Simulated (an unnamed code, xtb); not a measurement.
One start relaxed at several levels (xtb for GFN2-xTB, else the unnamed code in def2-TZVP; the unnamed code runs restricted): C3H8Ga2, drawn as C[CH2][GaH][C][GaH2].

```xyz
13

C      0.0330    -1.1850     0.3813
Ga     0.9103     0.4624    -0.0475
C     -0.0184     2.2287    -0.2423
Ga    -0.7758     2.4461    -1.9369
C      0.1722    -1.6471     1.8155
H     -1.0717    -1.1388     0.2043
H      0.4221    -2.0251    -0.2433
H      2.1611     0.4053    -1.1740
H     -2.3295     2.9754    -2.0451
H      0.0084     2.8786    -3.1825
H     -0.3538    -2.6339     1.8671
H      1.2166    -1.8225     2.1165
H     -0.3745    -0.9439     2.4869
```
Charge 0, spin multiplicity 1.

Bonds are judged by distance (1.2 times the sum of covalent radii, 1.32 for bridging hydrogen, 1.5 where pieces are held stiffly; atoms across a flat four-ring of two O, N, S or halogen bridges, and doubly bridged s-block atoms, are not joined).

```
level                                                    first stationary point  lowering from it (kcal/mol)       final structure  point group  C–C bonds (Å)  C–Ga bonds (Å)   C–H bonds (Å)  lowest mode (cm⁻¹)  rough cost (core-s, shared machine)
--------  ---------------------------------------------------------------------  ---------------------------  --------------------  -----------  -------------  --------------  --------------  ------------------  -----------------------------------
GFN2-xTB  very flat minimum (lowest mode 10 cm⁻¹; its symmetry is not resolved)                          0.0  C[CH2][Ga][CH][GaH2]           C1          1.532  1.978 to 2.112  1.091 to 1.118                  10                                    -
PBE       very flat minimum (lowest mode 18 cm⁻¹; its symmetry is not resolved)                          0.0            same bonds           C1          1.528  1.860 to 2.017  1.098 to 1.103                  18                                  900
PBE0      very flat minimum (lowest mode 19 cm⁻¹; its symmetry is not resolved)                          0.0            same bonds           C1            ___             ___             ___                  19                                 2000
```

**Question.** Estimate the withheld PBE0 entries.

**Answer.** 
- PBE0, C–C bonds (Å): 1.524
- PBE0, C–Ga bonds (Å): 1.869 to 1.984
- PBE0, C–H bonds (Å): 1.092 to 1.095

The multiplicity was held at 1; other spin states were not compared, and one may lie lower.
GFN2-xTB: Another start of this set ends 49.5 kcal/mol lower at this level ([H][Ga]([Ga])[CH2]CC; C1).
PBE: Another start of this set ends 78.2 kcal/mol lower at this level ([CH2]1[CH2][GaH][CH2][GaH]1; C1).
PBE0: Another start of this set ends 83.7 kcal/mol lower at this level ([CH2]1[CH2][GaH][CH2][GaH]1; C1).
